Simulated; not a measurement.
Results of a calculation; reference values are marked as such.
Q: Valence configurations of Md2+ (all share [Rn]). Level of theory: non-relativistic Kohn-Sham, LDA (Slater exchange, Perdew-Wang correlation), spin-unpolarised, spherical densities, point nucleus; relativity is left out, which matters for an element this heavy (a radial shooting solver on a logarithmic mesh with Libxc functionals). Order these by energy: 5f13; 5f11 7s2; 5f10.5 6d2.5; 5f12 6d1; 5f12 7s1; 5f12 7p1; 5f11.5 6d1.5; 5f11 6d2.

A: From the lowest, in eV above it: 5f13 0.000; 5f12 6d1 16.043; 5f12 7s1 18.177; 5f12 7p1 21.910; 5f11.5 6d1.5 25.566; 5f11 6d2 36.121; 5f11 7s2 43.088; 5f10.5 6d2.5 47.728. NIST lists [Rn] 5f13 as the ground configuration; this level of theory agrees among the configurations tried. The energies are those of spherical spin-averaged densities, not of single terms. Relativity is left out, which favours d and f over s occupation in heavy atoms.

Run times: 8 timed runs behind this took 0.13 to 0.14 s of wall time each (median 0.14 s), on one thread (processor not recorded).
